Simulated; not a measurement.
The numbers below are computed, except where a source is named.
Sm4+, 58 electrons, occupied as [Xe] 4f4 (the NIST ground configuration).

Code: a radial shooting solver on a logarithmic mesh with Libxc functionals. Model: scalar-relativistic Kohn-Sham, BLYP, spin-polarised, spherical densities, finite nucleus; open shells are filled with parallel spins first (spin-orbit coupling, left out, can overturn this in heavy ions); Fermi nuclear charge, rms radius 5.0819 fm.

Energy parts (Ry):
| part | energy |
|---|---|
| total | -20848.8149 |
| kinetic | 22285.1286 |
| electron-nucleus | -50533.1540 |
| Hartree | 7867.9351 |
| exchange-correlation | -468.7246 |

Orbitals (lengths in bohr, moments of r in powers of bohr; r(max) is where P^2 peaks):
| orbital | occ. | eigenvalue (Ry) | <1/r> | r(max) |
|---|---|---|---|---|
| 1s down | 1 | -3434.532 | 68.81 | 0.01449 |
| 1s up | 1 | -3434.532 | 68.81 | 0.01449 |
| 2s up | 1 | -564.4809 | 15.93 | 0.08216 |
| 2s down | 1 | -564.4790 | 15.93 | 0.08216 |
| 2p up | 3 | -504.0072 | 14.95 | 0.06635 |
| 2p down | 3 | -504.0059 | 14.95 | 0.06635 |
| 3s up | 1 | -126.8291 | 5.825 | 0.2337 |
| 3s down | 1 | -126.7198 | 5.829 | 0.2337 |
| 3p up | 3 | -107.9229 | 5.491 | 0.2291 |
| 3p down | 3 | -107.8142 | 5.495 | 0.2290 |
| 3d up | 5 | -82.28877 | 5.211 | 0.1878 |
| 3d down | 5 | -82.20474 | 5.215 | 0.1877 |
| 4s up | 1 | -28.38462 | 2.457 | 0.5386 |
| 4s down | 1 | -28.11348 | 2.456 | 0.5385 |
| 4p up | 3 | -22.14309 | 2.264 | 0.5617 |
| 4p down | 3 | -21.87445 | 2.263 | 0.5615 |
| 4d up | 5 | -13.37610 | 1.997 | 0.5848 |
| 4d down | 5 | -13.11264 | 1.994 | 0.5846 |
| 5s up | 1 | -6.44171 | 0.9951 | 1.223 |
| 5s down | 1 | -6.31289 | 0.9834 | 1.232 |
| 5p up | 3 | -4.79759 | 0.8648 | 1.364 |
| 5p down | 3 | -4.70052 | 0.8525 | 1.376 |
| 4f up | 4 | -3.89535 | 1.510 | 0.5938 |
| 4f down | 0 | -3.65808 | 1.491 | 0.5955 |
| 5d up | 0 | -2.72459 | 0.6407 | 1.731 |
| 5d down | 0 | -2.67596 | 0.6288 | 1.756 |
| 6s up | 0 | -2.33139 | 0.4418 | 2.775 |
| 6s down | 0 | -2.30876 | 0.4386 | 2.800 |
| 6p up | 0 | -1.87982 | 0.3883 | 3.179 |

The highest occupied level is 4f up at -52.999 eV. Summed over all electrons, <r^2> = 32.97 bohr^2, which gives a Langevin (diamagnetic) susceptibility term of -26.1 x 10^-6 cm^3/mol. The density falls to 0.001 e/bohr^3 at r = 3.17 bohr. For comparison, the ionisation energy in NIST's Atomic Spectra Database is 62.7 eV (semi-empirical). In exact Kohn-Sham theory the highest level is minus the ionisation energy, but local and semilocal functionals leave it too shallow, through self-interaction and a potential that decays too fast; potentials with the right tail come closer. The spin density at the nucleus is 0.407 e/bohr^3 (1s 0.008, 2s -0.483, 3s -8.414, 4s 1.008, 5s 8.289). Spin moment in Bohr magnetons: 4. The electron density at the nucleus is 5.571e+05 e/bohr^3 (large components only).

The run behind this took 0.3 s (wall time) on one thread (processor not recorded).
